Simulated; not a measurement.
The numbers below are computed, except where a source is named.
All-electron atom: the fermium ion Fm34+ in [Kr] 4d10 4f14 5s2 5p4.

Code: a radial shooting solver on a logarithmic mesh with Libxc functionals. Model: scalar-relativistic Kohn-Sham, BLYP, spin-polarised, spherical densities, finite nucleus; open shells are filled with parallel spins first (spin-orbit coupling, left out, can overturn this in heavy ions); Fermi nuclear charge, rms radius 5.89 fm (estimated from 0.836 A^(1/3) + 0.57 fm).

Energy parts (hartree):
part                       energy
total                 -34162.5505
kinetic                41853.4725
electron-nucleus      -85313.2617
Hartree                 9805.4131
exchange-correlation    -508.1743

Orbitals (lengths in bohr, moments of r in powers of bohr; r(max) is where P^2 peaks):
| orbital | occ. | eigenvalue (hartree) | r(max) |
|---|---|---|---|
| 1s up | 1 | -5279.219 | 0.006920 |
| 1s down | 1 | -5279.188 | 0.006920 |
| 2s up | 1 | -1052.111 | 0.04225 |
| 2s down | 1 | -1052.095 | 0.04225 |
| 2p up | 3 | -853.6146 | 0.03707 |
| 2p down | 3 | -853.5901 | 0.03707 |
| 3s up | 1 | -301.1095 | 0.1202 |
| 3s down | 1 | -301.0896 | 0.1203 |
| 3p up | 3 | -246.9772 | 0.1251 |
| 3p down | 3 | -246.9559 | 0.1252 |
| 3d up | 5 | -206.0378 | 0.1027 |
| 3d down | 5 | -206.0170 | 0.1027 |
| 4s up | 1 | -107.4612 | 0.2657 |
| 4s down | 1 | -107.4273 | 0.2658 |
| 4p up | 3 | -89.64411 | 0.2876 |
| 4p down | 3 | -89.60800 | 0.2877 |
| 4d up | 5 | -73.92234 | 0.2891 |
| 4d down | 5 | -73.88196 | 0.2891 |
| 4f up | 7 | -58.19038 | 0.2454 |
| 4f down | 7 | -58.14965 | 0.2454 |
| 5s up | 1 | -50.75303 | 0.5243 |
| 5s down | 1 | -50.56834 | 0.5235 |
| 5p up | 3 | -44.21489 | 0.5751 |
| 5p down | 1 | -44.01310 | 0.5744 |
| 5d up | 0 | -37.90094 | 0.6146 |
| 5d down | 0 | -37.70039 | 0.6141 |
| 6s up | 0 | -29.86907 | 0.9093 |
| 6s down | 0 | -29.77235 | 0.9111 |

The highest occupied level is 5p down at -1197.7 eV. The density falls to 0.001 e/bohr^3 at r = 1.31 bohr.

The run behind this took 0.35 s (wall time) on one thread (processor not recorded).
